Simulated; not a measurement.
# Molecular dynamics of B2FH5O2Si

Input file:

```yaml
crystal:
  periodic: [false, false, false]
  atoms:
    - { symbol: O, position_ang: [-1.230751, -0.915125, 1.028718] }
    - { symbol: B, position_ang: [0.127313, -1.156801, 1.177519] }
    - { symbol: B, position_ang: [1.125914, -0.254559, 0.111636] }
    - { symbol: F, position_ang: [2.484863, -0.475598, 0.130469] }
    - { symbol: Si, position_ang: [0.370346, 1.137003, -1.18199] }
    - { symbol: O, position_ang: [-1.36426, 1.107815, -1.02652] }
    - { symbol: H, position_ang: [-1.86468, -1.389211, 1.598094] }
    - { symbol: H, position_ang: [0.485374, -1.940895, 2.010342] }
    - { symbol: H, position_ang: [0.892362, 2.516042, -0.858459] }
    - { symbol: H, position_ang: [0.756299, 0.832085, -2.607762] }
    - { symbol: H, position_ang: [-1.71728, 0.482245, -0.361446] }
basis:
  gaussian: { orbitals: "6-31G" }
hamiltonian:
  xc: b3lyp
  dispersion: d4
md:
  timestep: 0.5
  n_steps: 250
  ensemble: nvt_langevin
  temperature: 100.0
  initial_velocities: maxwell_boltzmann
  seed: 298793
  friction: 0.001
scf:
  lower_state_search: "off"
```

Run as:

```bash
$ dft run input.yaml --threads 1 --pin off --max-ram 2048MiB --backend cpu --events-out ev --progress --plain --runs-dir out
```

It starts from a relaxed structure.

Output, in part (one step line in 9, the closing report, with atoms numbered from 0):

```
md step     0: t =     0.00 fs  T =    90.9 K  F+E_penalty+E_count = -16122.29117769 eV  E_kin = 0.129260 eV  (15 SCF iters)
md step     9: t =     4.50 fs  T =    63.5 K  F+E_penalty+E_count = -16122.25364944 eV  E_kin = 0.090218 eV  (14 SCF iters)
md step    18: t =     9.00 fs  T =    47.2 K  F+E_penalty+E_count = -16122.22808535 eV  E_kin = 0.067095 eV  (15 SCF iters)
md step    27: t =    13.50 fs  T =    63.8 K  F+E_penalty+E_count = -16122.24187222 eV  E_kin = 0.090662 eV  (14 SCF iters)
md step    36: t =    18.00 fs  T =    57.5 K  F+E_penalty+E_count = -16122.23626770 eV  E_kin = 0.081772 eV  (14 SCF iters)
md step    45: t =    22.50 fs  T =    50.7 K  F+E_penalty+E_count = -16122.23113989 eV  E_kin = 0.072131 eV  (14 SCF iters)
md step    54: t =    27.00 fs  T =    59.4 K  F+E_penalty+E_count = -16122.23945051 eV  E_kin = 0.084530 eV  (14 SCF iters)
md step    63: t =    31.50 fs  T =    55.2 K  F+E_penalty+E_count = -16122.23371540 eV  E_kin = 0.078492 eV  (15 SCF iters)
md step    72: t =    36.00 fs  T =    49.6 K  F+E_penalty+E_count = -16122.22206298 eV  E_kin = 0.070589 eV  (14 SCF iters)
md step    81: t =    40.50 fs  T =    62.5 K  F+E_penalty+E_count = -16122.24047753 eV  E_kin = 0.088909 eV  (14 SCF iters)
md step    90: t =    45.00 fs  T =    63.0 K  F+E_penalty+E_count = -16122.23975090 eV  E_kin = 0.089537 eV  (15 SCF iters)
md step    99: t =    49.50 fs  T =    59.0 K  F+E_penalty+E_count = -16122.23240570 eV  E_kin = 0.083870 eV  (15 SCF iters)
md step   108: t =    54.00 fs  T =    59.1 K  F+E_penalty+E_count = -16122.22767147 eV  E_kin = 0.084025 eV  (14 SCF iters)
md step   117: t =    58.50 fs  T =    66.2 K  F+E_penalty+E_count = -16122.23422168 eV  E_kin = 0.094090 eV  (14 SCF iters)
md step   126: t =    63.00 fs  T =    79.5 K  F+E_penalty+E_count = -16122.25007917 eV  E_kin = 0.113074 eV  (15 SCF iters)
md step   135: t =    67.50 fs  T =    79.3 K  F+E_penalty+E_count = -16122.25006492 eV  E_kin = 0.112816 eV  (14 SCF iters)
md step   144: t =    72.00 fs  T =    80.9 K  F+E_penalty+E_count = -16122.24932539 eV  E_kin = 0.114971 eV  (15 SCF iters)
md step   153: t =    76.50 fs  T =    79.9 K  F+E_penalty+E_count = -16122.24513483 eV  E_kin = 0.113579 eV  (15 SCF iters)
md step   162: t =    81.00 fs  T =    76.1 K  F+E_penalty+E_count = -16122.23292097 eV  E_kin = 0.108268 eV  (15 SCF iters)
md step   171: t =    85.50 fs  T =    64.0 K  F+E_penalty+E_count = -16122.22617676 eV  E_kin = 0.090987 eV  (14 SCF iters)
md step   180: t =    90.00 fs  T =    80.7 K  F+E_penalty+E_count = -16122.24280433 eV  E_kin = 0.114714 eV  (14 SCF iters)
md step   189: t =    94.50 fs  T =    82.8 K  F+E_penalty+E_count = -16122.24483854 eV  E_kin = 0.117727 eV  (14 SCF iters)
md step   198: t =    99.00 fs  T =    66.4 K  F+E_penalty+E_count = -16122.22094365 eV  E_kin = 0.094433 eV  (15 SCF iters)
md step   207: t =   103.50 fs  T =    82.1 K  F+E_penalty+E_count = -16122.23491649 eV  E_kin = 0.116728 eV  (14 SCF iters)
md step   216: t =   108.00 fs  T =    86.3 K  F+E_penalty+E_count = -16122.24591461 eV  E_kin = 0.122657 eV  (15 SCF iters)
md step   225: t =   112.50 fs  T =    74.3 K  F+E_penalty+E_count = -16122.22633151 eV  E_kin = 0.105649 eV  (14 SCF iters)
md step   234: t =   117.00 fs  T =    64.2 K  F+E_penalty+E_count = -16122.21242729 eV  E_kin = 0.091328 eV  (15 SCF iters)
md step   243: t =   121.50 fs  T =    71.0 K  F+E_penalty+E_count = -16122.21449532 eV  E_kin = 0.100932 eV  (14 SCF iters)
md step   250: t =   125.00 fs  T =    64.9 K  F+E_penalty+E_count = -16122.20969267 eV  E_kin = 0.092346 eV  (13 SCF iters)
Total energy: -16122.20994848 eV, -592.4802875802 hartree
Atom 0 at    -1.370815    -0.932646     0.967470 Å, force    -0.426449     0.035671     0.119048 eV/Å
Atom 1 at    -0.033229    -1.257561     1.052286 Å, force     0.264822     0.666102    -0.693685 eV/Å
Atom 2 at     1.015084    -0.344553    -0.000014 Å, force     0.385540    -0.007646    -0.213586 eV/Å
Atom 3 at     2.325360    -0.777169    -0.171622 Å, force    -0.425168     0.012552     0.138751 eV/Å
Atom 4 at     0.456395     1.405257    -0.974265 Å, force     0.466593    -0.367409     0.226894 eV/Å
Atom 5 at    -1.255792     1.388259    -0.855543 Å, force    -0.974239    -0.332447     0.390602 eV/Å
Atom 6 at    -2.011670    -1.394904     1.550648 Å, force     0.186527     0.144469    -0.222146 eV/Å
Atom 7 at     0.297031    -2.080102     1.815876 Å, force     0.258212    -0.494380     0.455432 eV/Å
Atom 8 at     1.062460     2.555723    -0.198336 Å, force     0.010153     0.049765    -0.069730 eV/Å
Atom 9 at     0.802857     1.583136    -2.436293 Å, force     0.099738    -0.110251     0.198114 eV/Å
Atom 10 at    -1.652209     0.701835    -0.262492 Å, force     0.154270     0.403574    -0.329694 eV/Å
Dipole moment:    -0.210319    -0.618355     0.596411 e Å
```

All steps were run. The mean temperature of the second half is 24 % below the set value. A run of 0.12 ps of so small a system gives no equilibrium averages. Limits of this set-up: no polarisation functions.

The same pairs are bonded in the first frame and the last. Pairs count as bonded within 1.25 times the sum of covalent radii (0.12 Å more for H–H).

Last frame:

```xyz
11
Properties=species:S:1:pos:R:3
O -1.371 -0.933 0.968
B -0.033 -1.258 1.052
B 1.015 -0.345 0.000
F 2.325 -0.777 -0.172
Si 0.456 1.405 -0.974
O -1.256 1.388 -0.856
H -2.012 -1.395 1.551
H 0.297 -2.080 1.816
H 1.062 2.556 -0.198
H 0.803 1.583 -2.436
H -1.652 0.702 -0.263
```

The run took 9 min on 1 thread of Arm Neoverse V2, on a shared host, peak memory 0.13 GiB.
